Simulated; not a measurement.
Species: C7H13, charge 0, multiplicity 2. It need not be the lowest isomer of its formula. 
Structure (B3LYP-D3(BJ)/def2-TZVP minimum search):
```xyz
20

C     -1.3722    -0.2659     1.2415
C     -0.7632    -0.3160    -0.1209
C     -1.0172     0.9965    -0.8716
C     -1.3687    -1.4893    -0.9115
C      0.7763    -0.5710    -0.0126
C      1.5322     0.4782     0.7371
C      2.5013     1.2280     0.2280
H     -1.6107     0.6736     1.7203
H     -1.4898    -1.1744     1.8187
H     -2.0883     1.1648    -0.9972
H     -0.5968     1.8465    -0.3334
H     -0.5584     0.9701    -1.8625
H     -2.4443    -1.3567    -1.0371
H     -1.2024    -2.4365    -0.3940
H     -0.9151    -1.5609    -1.9028
H      0.9158    -1.5386     0.4814
H      1.1810    -0.6657    -1.0247
H      1.2443     0.6212     1.7752
H      3.0174     1.9719     0.8213
H      2.8158     1.1218    -0.8046
```
Charge 0, spin multiplicity 2.

Property: atomisation energy (electronic, to ground-state atoms), in kJ/mol. Cores are frozen in the correlated levels unless marked. UHF or UKS for open shells. Spin-orbit coupling is left out. No relativistic terms. The coupled-cluster limit lacks core correlation, which all-electron functionals hold. CBS(X,Y): correlation extrapolated as X^-3; Hartree-Fock from the larger set. The bracket is a focal-point correction in the basis named.

```
level                                                     program  atomisation energy (kJ/mol)
-------------------------------------------------  --------------  ---------------------------
PBE-D3(BJ)/def2-TZVPD                             unnamed + dftd3                       8246.8
PBE-D4/def2-TZVPD                                 unnamed + dftd4                       8243.8
r2SCAN/def2-TZVPD                                         unnamed                   (withheld)
PBE0/def2-SVP                                             unnamed                       8194.7
PBE0/def2-TZVP                                            unnamed                       8111.2
CCSD/6-31G*                                               unnamed                       7369.7
RI-MP2/CBS(cc-pVTZ,cc-pVQZ)+[CCSD(T)-MP2]/cc-pVTZ         unnamed                   (withheld)
```

Q: Some entries are withheld; supply them.

A: 
- r2SCAN/def2-TZVPD, atomisation energy (kJ/mol): 8095.6
- RI-MP2/CBS(cc-pVTZ,cc-pVQZ)+[CCSD(T)-MP2]/cc-pVTZ, atomisation energy (kJ/mol): 8076.5
